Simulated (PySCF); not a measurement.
C2H6SSe. Atoms are numbered in the order given.

```xyz
10

Se     0.3370     0.3205     0.7695
C      1.0789     1.5996    -0.4916
H      1.9011     1.1364    -1.0520
H      1.4627     2.4469     0.0965
H      0.3027     1.9591    -1.1802
S     -0.2308    -1.2501    -0.6396
C     -1.8773    -0.7012    -1.1646
H     -2.5615    -0.6372    -0.3073
H     -2.2494    -1.4604    -1.8701
H     -1.8297     0.2692    -1.6791
```
Charge 0, spin multiplicity 1.

Geometry optimised at ωB97X-D3(BJ)/def2-SVP. The values are those of a single conformer.

Method: PySCF with PBE/def2-TZVP.

ESP charges are fitted to the potential on shells at 1.4 to 2.0 van der Waals radii. Atomic charges (e):

```json
[
 {"atom": "Se1", "ESP fit": "-0.01", "IAO": "0.12", "meta-Löwdin": "0.10", "Löwdin": "0.17"},
 {"atom": "C2", "ESP fit": "-0.55", "IAO": "-0.56", "meta-Löwdin": "-0.45", "Löwdin": "-0.54"},
 {"atom": "H3", "ESP fit": "0.18", "IAO": "0.17", "meta-Löwdin": "0.13", "Löwdin": "[?]"},
 {"atom": "H4", "ESP fit": "0.22", "IAO": "0.16", "meta-Löwdin": "0.14", "Löwdin": "[?]"},
 {"atom": "H5", "ESP fit": "0.19", "IAO": "0.16", "meta-Löwdin": "0.13", "Löwdin": "[?]"},
 {"atom": "S6", "ESP fit": "-0.09", "IAO": "-0.01", "meta-Löwdin": "-0.03", "Löwdin": "[?]"},
 {"atom": "C7", "ESP fit": "-0.45", "IAO": "-0.52", "meta-Löwdin": "-0.42", "Löwdin": "[?]"},
 {"atom": "H8", "ESP fit": "0.15", "IAO": "0.16", "meta-Löwdin": "0.13", "Löwdin": "0.11"},
 {"atom": "H9", "ESP fit": "0.19", "IAO": "0.17", "meta-Löwdin": "0.14", "Löwdin": "0.12"},
 {"atom": "H10", "ESP fit": "0.16", "IAO": "0.15", "meta-Löwdin": "0.13", "Löwdin": "0.11"}
]
```

Task: Some entries are withheld; supply them. (Estimate from the structure and the level; the computed values follow.)

Result: 
- H3, Löwdin: 0.11
- H4, Löwdin: 0.12
- H5, Löwdin: 0.11
- S6, Löwdin: 0.25
- C7, Löwdin: -0.56

Task: Give the Mayer and Wiberg (Löwdin basis) orders of the bonds. (Estimate from the structure and the level; the computed values follow.)

Result: 
| bond | Mayer | Wiberg |
|---|---|---|
| Se1–C2 | 1.01 | 1.50 |
| C2–H3 | 0.96 | 0.93 |
| C2–H4 | 0.94 | 0.93 |
| C2–H5 | 0.96 | 0.94 |
| Se1–S6 | 1.21 | 1.62 |
| S6–C7 | 1.04 | 1.52 |
| C7–H8 | 0.96 | 0.94 |
| C7–H9 | 0.94 | 0.93 |
| C7–H10 | 0.95 | 0.94 |
